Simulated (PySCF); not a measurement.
Compound: ZnMe2(dth), C6H16S2Zn (singlet state).
SMILES: `C[S]1CC[S](C)->[Zn]<-1([CH3])[CH3]`

The closed-shell ground state was solved at several levels (PySCF, density fitting, gas phase, non-relativistic). Isolated species at its PBE0-D3(BJ)/def2-SVP geometry, gas phase.

```tsv
level	basis functions	total energy (Eh)	HOMO (eV)	LUMO (eV)	gap (eV)	dipole (D)
PBE/pcSseg-1 (pcSseg-2 on Zn)	303	-2813.0690	-5.03	-0.36	4.67	5.05
B3LYP/pcSseg-1 (pcSseg-2 on Zn)	303	-2814.1129	-5.97	0.31	6.28	5.11
PBE0/def2-SVPD	336	-2812.5814	-6.22	0.13	6.35	5.21
```

(1) Estimate the row for PBE0/pcSseg-1 (pcSseg-2 on Zn), a basis of 303 functions; the other rows only guide the guess.

(2) Over all these levels, which gives the widest orbital gap and which the narrowest?

(3) In the pcSseg-1 (pcSseg-2 on Zn) basis, how does the gap go with the fixed share of exact exchange?

(4) How far do the dipole and the HOMO energy spread over the levels?

Results:

(1) Total energy -2813.1866 Eh, HOMO -6.21 eV, LUMO 0.56 eV, gap 6.77 eV, dipole 5.20 D.

(2) PBE0/pcSseg-1 (pcSseg-2 on Zn) (global hybrid, 25 % exact exchange) has the widest, 6.77 eV, and PBE/pcSseg-1 (pcSseg-2 on Zn) (GGA) the narrowest, 4.67 eV. The two share the basis. From the narrowest to the widest the HOMO moves by -1.18 eV and the LUMO by +0.92 eV.

(3) PBE (0 %) 4.67 eV; B3LYP (20 %) 6.28 eV; PBE0 (25 %) 6.77 eV. Each rise in the share widens the gap here.

(4) The dipole runs from 5.05 to 5.21 D (mean 5.14 D) and the HOMO from -6.22 to -5.03 eV.

Wall time of the runs with 25 atoms in the input: B3LYP/pcSseg-1 Zn:pcSseg-2 NMR shielding, 49 s; PBE/pcSseg-1 Zn:pcSseg-2 NMR shielding, 60 s; PBE0/pcSseg-1 Zn:pcSseg-2 NMR shielding, 68 s; TDDFT PBE0/def2-SVPD, 97 s. They ran on 2 threads of Intel Xeon at 2.6 GHz. The times give a sense of scale, and aren't a controlled comparison. The hosts were shared with other jobs.
